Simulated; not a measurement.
Species: Rf. Configuration: [Rn] 5f14 6d2 7s2 (the NIST ground configuration).

Calculated with a radial shooting solver on a logarithmic mesh with Libxc functionals: scalar-relativistic Kohn-Sham, PBE, spin-unpolarised, spherical densities, point nucleus; hard spherical wall at 1.5 bohr.

Energy parts (hartree):
| part | energy |
|---|---|
| total | -38438.5869 |
| kinetic | 48928.8987 |
| electron-nucleus | -101451.3088 |
| Hartree | 14691.4407 |
| exchange-correlation | -607.6174 |

Orbitals (lengths in bohr, moments of r in powers of bohr; r(max) is where P^2 peaks):
orbital  occ.  eigenvalue (hartree)  <1/r>    r(max)      <r^2>
1s          2             -5809.879  158.3  0.006308  0.0001797
2s          2             -1135.389  37.29   0.03932   0.002643
2p          6             -889.1021  28.35   0.03521   0.002578
3s          2             -291.9145  13.48    0.1127    0.01706
3p          6             -225.5068  11.04    0.1191    0.01952
3d         10             -179.4053  10.07   0.09809    0.01648
4s          2             -74.46294  5.889    0.2500    0.07718
4p          6             -53.01392  4.944    0.2745    0.09453
4d         10             -35.48463  4.443    0.2772     0.1024
4f         14             -18.16283  4.093    0.2362    0.09606
5s          2             -13.07556  2.693    0.5088     0.3194
5p          6              -6.40100  2.220    0.5793     0.4279
5d         10              -0.54504  1.862    0.6529     0.5582
6s          2               3.06816  1.470    0.9994     0.9416
5f         14               5.06283  1.535    0.7781     0.7197
6p          6               6.07875  1.469     1.076     0.9925
6d          2               9.69559  1.544     1.130     0.9777
6f          0              14.06615  1.643     1.172     0.8962
7s          2              17.00891  1.744     1.237     0.9597
7p          0              21.23420  1.755     1.260     0.9384
7d          0              25.42087  1.784     1.276     0.9070

The highest occupied level is 7s at 462.84 eV. The configuration is held as typed, so some empty levels lie below it. Summed over all electrons, <r^2> = 34.01 bohr^2, which gives a Langevin (diamagnetic) susceptibility term of -26.9 x 10^-6 cm^3/mol. The pressure on the wall is 268000 GPa.

Timing: the run behind this took 0.29 s of wall time on one thread (processor not recorded).
